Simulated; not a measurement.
Relaxation of C₂H₆SSi₂ (11 atoms, charge 0, multiplicity 1), to a largest force component of 0.02 eV/Å in at most 40 steps.

Theory: RKS B3LYP-D4/STO-3G.

```xyz
11
Properties=species:S:1:pos:R:3:forces:R:3
C -0.687 1.938 0.484 -1.59 3.95 -0.84
C -0.487 0.743 0.021 0.41 -3.36 0.15
Si 0.158 -0.798 0.889 3.01 1.28 1.72
Si 0.765 -1.375 -1.183 -2.94 -1.49 -0.08
S -0.762 0.134 -1.633 0.31 0.15 -1.06
H -0.544 2.272 1.504 0.21 -0.14 0.64
H -1.116 2.741 -0.188 0.57 -0.69 0.74
H -0.849 -1.546 1.587 -0.23 -0.26 0.02
H 1.338 -0.462 1.847 -1.77 -0.60 -1.08
H 2.033 -0.987 -1.672 0.91 -0.10 -0.37
H 0.216 -2.718 -1.636 1.10 1.26 0.15
```

**Question.** Where does it end, and by what steps?

**Answer.** The forces met the threshold. Limits of this set-up: minimal basis. After 7 steps the energy has fallen by 0.666 eV; S5 moved furthest, 0.64 Å.

```json
{"step": "0", "energy less start (eV)": "0.0000", "largest force component (eV/Å)": "3.953", "accepted": "yes"}
{"step": "1", "energy less start (eV)": "-0.4588", "largest force component (eV/Å)": "1.443", "accepted": "yes"}
{"step": "2", "energy less start (eV)": "-0.5519", "largest force component (eV/Å)": "1.091", "accepted": "yes"}
{"step": "3", "energy less start (eV)": "-0.6039", "largest force component (eV/Å)": "0.901", "accepted": "yes"}
{"step": "4", "energy less start (eV)": "-0.6562", "largest force component (eV/Å)": "0.174", "accepted": "yes"}
{"step": "5", "energy less start (eV)": "-0.6621", "largest force component (eV/Å)": "0.178", "accepted": "yes"}
{"step": "6", "energy less start (eV)": "-0.6658", "largest force component (eV/Å)": "0.020", "accepted": "yes"}
{"step": "7", "energy less start (eV)": "-0.6660", "largest force component (eV/Å)": "0.009", "accepted": "yes"}
```

```xyz
11
Properties=species:S:1:pos:R:3
C -0.907 1.935 0.512
C -0.381 0.806 0.012
Si 0.331 -0.704 0.899
Si 0.681 -1.430 -1.202
S -0.222 0.458 -1.756
H -0.978 2.107 1.593
H -1.292 2.745 -0.120
H -0.637 -1.415 1.708
H 1.486 -0.407 1.722
H 2.044 -1.571 -1.673
H -0.061 -2.581 -1.675
```

Time of the run: 16 s on 1 thread of Arm Neoverse V2 (shared host), peak memory 0.12 GiB.
